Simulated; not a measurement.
Species: No4+. Configuration: [Hg] 5f(up 6.5, down 6.5) 6p(up 2.5, down 2.5) (fractional occupations, a model configuration). Method: scalar-relativistic Kohn-Sham, PBE, spin-polarised, spherical densities, finite nucleus; Fermi nuclear charge, rms radius 5.9 fm (estimated from 0.836 A^(1/3) + 0.57 fm); computed with a radial shooting solver on a logarithmic mesh with Libxc functionals.

Normalised radial functions P(r) = r R(r), r in bohr:

r,5d,6s,5f
0.001354,0.0001,0.1145,0.0000
0.001821,0.0002,0.1306,0.0000
0.002428,0.0005,0.1446,0.0000
0.003239,0.0010,0.1544,0.0000
0.004354,0.0022,0.1558,0.0000
0.005807,0.0046,0.1434,0.0000
0.007746,0.0096,0.1111,0.0001
0.01041,0.0201,0.0521,0.0003
0.01389,0.0401,-0.0307,0.0009
0.01853,0.0773,-0.1269,0.0024
0.02491,0.1445,-0.2086,0.0065
0.03322,0.2479,-0.2222,0.0164
0.04431,0.3864,-0.1237,0.0392
0.05957,0.5268,0.0886,0.0890
0.07945,0.5673,0.2866,0.1794
0.106,0.3834,0.2753,0.3194
0.1425,-0.0926,-0.0488,0.4873
0.19,-0.6284,-0.4012,0.5838
0.2555,-0.7701,-0.3000,0.4726
0.3407,-0.1933,0.2803,0.0808
0.4545,0.7714,0.6255,-0.4857
0.611,1.3717,0.1243,-0.9619
0.815,1.1995,-0.7425,-1.0892
1.087,0.6554,-1.1202,-0.9079
1.461,0.2213,-0.8376,-0.5897
1.949,0.0462,-0.3762,-0.3071
2.6,0.0052,-0.0989,-0.1217
3.495,0.0002,-0.0127,-0.0319
4.662,0.0000,-0.0007,-0.0050

5d: eigenvalue -193.53 eV, 2 radial nodes at r = 0.136, 0.362 bohr, <r> = 0.715 bohr, 90 % of the charge inside 1.04 bohr. 6s: eigenvalue -108.77 eV, 5 radial nodes at r = 0.0126, 0.0533, 0.138, 0.300, 0.637 bohr, <r> = 1.18 bohr, 90 % of the charge inside 1.68 bohr. 5f: eigenvalue -51.528 eV, 1 radial node at r = 0.356 bohr, <r> = 0.989 bohr, 90 % of the charge inside 1.55 bohr.

Cost: the run behind this took 0.32 s of wall time on one thread (processor not recorded).
